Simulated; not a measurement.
Reaction (formal exchange of groups at a P–N bond): `OC(O)=NP` + `[SH][SnH3]` → `[PH2][SnH2][SH]` + `N=C(O)O`

Isolated molecules relaxed with PBE0-D4/def2-TZVP; ΔE leaves out vibrations. CBS: MP2 limit from def2 TZ/QZ plus the TZ coupled-cluster correction, frozen cores. DFT in def2-TZVPP. Elements past krypton have def2 core potentials. For Sn outer-core shells are correlated without core-valence functions, which leaves a few kJ/mol of doubt a bond. One conformer a species, not always the lowest.

(1) Is it downhill or uphill in electronic energy at CCSD(T)/CBS, and by how much? (Best estimate.)

(2) What do these levels give: revPBE-D4, r2SCAN-D4, B97M-V, r2SCAN0-D4, BHLYP-D4, r2SCAN, HF/def2-SVP, CCSD(T)/def2-SVP, HF/def2-TZVPP, SCS-MP2/def2-QZVPP, MP2/CBS(def2), CCSD/CBS(def2)? (Estimate.)

Largest T1 diagnostic among the species: 0.014.

Results:

(1) The calculation gave: Downhill: ΔE = -13.9 kcal/mol.

(2) The program gave: revPBE-D4 -12.4, r2SCAN-D4 -12.3, B97M-V -11.3, r2SCAN0-D4 -12.4, BHLYP-D4 -12.2, r2SCAN -12.3, HF/def2-SVP -12.7, CCSD(T)/def2-SVP -13.6, HF/def2-TZVPP -10.8, SCS-MP2/def2-QZVPP -12.8, MP2/CBS(def2) -14.2, CCSD/CBS(def2) -14.0 kcal/mol.

From BLYP to BHLYP (50 % exact exchange), in def2-TZVPP and without D4, ΔE moves by +1.3 kcal/mol. Leaving LDA and LC-ωPBE aside and taking each functional with its dispersion term where it has one, the values, not all of them listed here, spread over 2.2 kcal/mol, from PBE-D4 to CAM-B3LYP-D4. LDA lies +3.1 kcal/mol from PBE without D4. In def2-TZVPP, CCSD(T) changes the Hartree–Fock value by −1.7 kcal/mol (the triples alone add +0.1 kcal/mol) and MP2 changes it by −2.1 kcal/mol.

Wall times of runs on species here (6 to 9 atoms): revPBE-D4/def2-TZVPP single point (4 runs), 0.75 to 2.8 s each; CAM-B3LYP-D4/def2-TZVPP single point (4 runs), 1.2 to 5.5 s each; r2SCAN0-D4/def2-TZVPP single point (4 runs), 1.6 to 7 s each; PBE0-D4/def2-TZVP vibrational analysis (4 runs), 25 s to 3.4 min each. They ran on 2 threads of various AMD EPYC and Arm Neoverse processors (where recorded). Some hosts were shared with other jobs. The program was a development build.
